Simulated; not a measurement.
Values are calculated unless marked as measured or tabulated.
Species: Zn. Configuration: [Ar] 3d9 4s2 4p1 (not the ground configuration).

Level of theory: Dirac Kohn-Sham, PBE, spin-unpolarised, spherical densities, point nucleus; open shells are shared between the two j in proportion to 2j + 1 (a radial shooting solver on a logarithmic mesh with Libxc functionals).

Energy parts (hartree):
total: -1795.63423
kinetic: 1829.05451
electron-nucleus: -4323.29295
Hartree: 769.78194
exchange-correlation: -71.17773

Orbitals (lengths in bohr, moments of r in powers of bohr; <r^-3> diverges for s and p1/2; r(90%) holds 90 % of the orbital's charge):
\begin{tabular}{lrrrrr}
orbital & occ. & eigenvalue (hartree) & r(90%) & <r^-3> & small-component weight \\ \hline
1s1/2 & 2 & -350.3073 & 0.0899 & - & 1.17e-02 \\
2s1/2 & 2 & -42.91619 & 0.350 & - & 2.24e-03 \\
2p1/2 & 2 & -37.83333 & 0.321 & - & 2.22e-03 \\
2p3/2 & 4 & -36.95634 & 0.326 & 769.2 & 2.18e-03 \\
3s1/2 & 2 & -5.07848 & 1.01 & - & 5.03e-04 \\
3p1/2 & 2 & -3.46532 & 1.08 & - & 4.56e-04 \\
3p3/2 & 4 & -3.35096 & 1.09 & 101.1 & 4.45e-04 \\
3d3/2 & 3.6 & -0.67712 & 1.45 & 10.39 & 3.16e-04 \\
3d5/2 & 5.4 & -0.66293 & 1.46 & 10.12 & 3.13e-04 \\
4s1/2 & 2 & -0.31811 & 3.67 & - & 4.83e-05 \\
4p1/2 & 0.333333 & -0.09799 & 5.49 & - & 2.39e-05 \\
4p3/2 & 0.666667 & -0.09409 & 5.60 & 3.457 & 2.30e-05 \\
\end{tabular}

The highest occupied level is 4p3/2 at -2.560 eV. Summed over all electrons, <r^2> = 41.49 bohr^2, which gives a Langevin (diamagnetic) susceptibility term of -32.9 x 10^-6 cm^3/mol.

Cost: the run behind this needed 0.2 s of wall time on one thread (processor not recorded).
